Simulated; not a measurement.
Kohn–Sham single points on `C[Se][Si](Cl)(Cl)Cl`.

```yaml
crystal:
  periodic: [false, false, false]
  atoms:
    - {symbol: C, position_ang: [-0.001957, -1.240060, 1.086231]}
    - {symbol: Se, position_ang: [1.456615, -0.246988, 0.236144]}
    - {symbol: Si, position_ang: [0.149338, 1.103013, -0.976253]}
    - {symbol: Cl, position_ang: [-1.055613, 0.064062, -2.253481]}
    - {symbol: Cl, position_ang: [1.363132, 2.330368, -2.045516]}
    - {symbol: Cl, position_ang: [-1.088951, 2.228213, 0.191287]}
    - {symbol: H, position_ang: [0.477767, -1.964506, 1.741560]}
    - {symbol: H, position_ang: [-0.590766, -1.755810, 0.331270]}
    - {symbol: H, position_ang: [-0.621167, -0.564491, 1.671657]}
basis:
  gaussian: {orbitals: def2-TZVPP}
hamiltonian: {xc: {name: r2SCANh}, dispersion: d4}
output: {orbitals: {seedname: orbitals}}
```

```sh
$ dft run in.yaml --threads 4 --pin off --events-out ev --progress --plain --max-ram 11315MiB
```

Output, abridged:

```
Functional definition: r2SCANh
1917 factors; their error is unknown
mean field evaluation 1: about -111878.7248 eV, gradient 4.8e1 eV
mean field evaluation 2: about -111874.1003 eV, gradient 6.0e1 eV
mean field evaluation 4: about -111883.8495 eV, gradient 2.6e0 eV
mean field evaluation 8: about -111883.8625 eV, gradient 6.7e-2 eV
mean field evaluation 16: about -111884.0227 eV, gradient 2.0e-4 eV
mean field -111884.02271321 eV, -4111.6619969959 hartree, gradient 7.4e-5 eV, S^2 0.000000; 0 other end points of the search recorded, 0 dependent functions left out
reference -111884.02272361 eV, -4111.6619973782 hartree; 54, 54 occupied and 235, 235 virtual orbitals, 1917 factors
Total energy: -111884.12778879 eV, -4111.6658584526 hartree
```

Run time 10 s (4 threads of an Intel Xeon Platinum 8259CL on a shared host); peak host memory 1.5 GiB.

With the line `hamiltonian: {xc: hse06, dispersion: d4}` (abridged; 8 s):

```
Functional definition: HSE06
mean field evaluation 16: about -111862.8982 eV, gradient 1.5e-4 eV
mean field -111862.89818203 eV, -4110.8856847939 hartree, gradient 3.8e-5 eV, S^2 0.000000
Total energy: -111863.23557596 eV, -4110.8980837920 hartree
```

The same input with `hamiltonian: {xc: {name: B2PLYP}}` (abridged; 10 s):

```
Functional definition: B2PLYP
mean field evaluation 16: about -111853.0377 eV, gradient 3.1e-5 eV
mean field -111853.03771463 eV, -4110.5233193006 hartree, gradient 6.6e-6 eV, S^2 0.000000
30 core orbitals not correlated: weight in the atoms' cores, before any rotation towards them, 1.000 or more for the frozen orbitals, at most 0.000 for the correlated occupied ones
second order -37.34271315 eV of doubles, -0.00000000 eV of singles
Total energy: -111863.12044276 eV, -4110.8938527250 hartree
```

With the line `hamiltonian: {xc: {name: CAM-B3LYP}, dispersion: d4}` (abridged; 8.5 s):

```
Functional definition: CAM-B3LYP
mean field evaluation 16: about -111892.1616 eV, gradient 7.0e-5 eV
mean field -111892.16163085 eV, -4111.9610967027 hartree, gradient 7.0e-5 eV, S^2 0.000000
Total energy: -111892.53411227 eV, -4111.9747851421 hartree
```

Changing it to `hamiltonian: {xc: pbe, dispersion: d4}` and forces (abridged; 4.1 s):

```
Functional definition: PBE
mean field evaluation 16: about -111857.5906 eV, gradient 1.0e-3 eV
mean field -111857.59057026 eV, -4110.6906336589 hartree, gradient 1.9e-5 eV, S^2 0.000000
Total energy: -111858.00126170 eV, -4110.7057262911 hartree
Atom 0 force    -0.078785    -0.045590     0.036788 eV/Å
Atom 1 force     0.409284     0.004080     0.003327 eV/Å
Atom 2 force     0.038942    -0.052628     0.046560 eV/Å
Atom 3 force    -0.212469    -0.184380    -0.224849 eV/Å
Atom 4 force     0.223912     0.204350    -0.177653 eV/Å
Atom 5 force    -0.219112     0.197514     0.207324 eV/Å
Atom 6 force     0.093045    -0.147032     0.131565 eV/Å
Atom 7 force    -0.123838    -0.105707    -0.142939 eV/Å
Atom 8 force    -0.130978     0.129394     0.119876 eV/Å
Dipole moment:    -0.066919    -0.300258     0.263432 e Å
```

Changing it to `hamiltonian: {xc: {name: r2SCAN0}, dispersion: d4}` (abridged; 10 s):

```
Functional definition: r2SCAN0
mean field evaluation 16: about -111883.6517 eV, gradient 1.6e-4 eV
mean field -111883.65165565 eV, -4111.6483608821 hartree, gradient 4.4e-5 eV, S^2 0.000000
Total energy: -111883.76951635 eV, -4111.6526921830 hartree
```

HSE06 is the plane-wave form, built on full-range PBE exchange.
